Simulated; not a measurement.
`BN(C=C)[SiH2]C` + `OB[SiH2][AlH2]` → `BOB[SiH2][AlH2]` + `C=CN[SiH2]C`  (ligand exchange at a B–N bond)

Isolated molecules relaxed with PBE0-D4/def2-TZVP; ΔE leaves out vibrations. CCSD(T)/CBS adds triple-zeta CCSD(T) − MP2 to the extrapolated MP2 energy (def2 sets, frozen cores). DFT in def2-TZVPP. One conformer a species, not always the lowest.

```json
{"level": "ωB97X-V", "ΔE (kJ/mol)": "18.3"}
{"level": "SCS-MP2/def2-QZVPP", "ΔE (kJ/mol)": "22.5"}
```

Question: What does CCSD(T)/CBS give? (Estimate.)

Answer: the program gave: +24.2 kJ/mol. The listed levels differ from it by -5.9, -1.7 kJ/mol.

Largest T1 diagnostic among the species: 0.017.

The D4 term adds +9.1 kJ/mol with B3LYP and +4.9 kJ/mol with PBE0; it sums over pairs of atoms, weighted by their polarisabilities, and B3LYP, whose exchange is more repulsive, gets the larger term. From PBE to PBE0 (25 % exact exchange), in def2-TZVPP and without D4, ΔE moves by +3.1 kJ/mol.

CCSD(T)/CBS has its own doubt, a few kJ/mol and more with outer-core shells, so smaller differences from it don't rank the levels.

B3LYP here is the variant with VWN-RPA as its local correlation; programs differ in this.

Wall times of runs on species here: PBE0-D4/def2-TZVP vibrational analysis (3 runs), 63 s to 5.8 min each. They ran on 2 to 4 threads of AMD EPYC 9B45 or Arm Neoverse V2 (where recorded). Some shared hosts; development build.
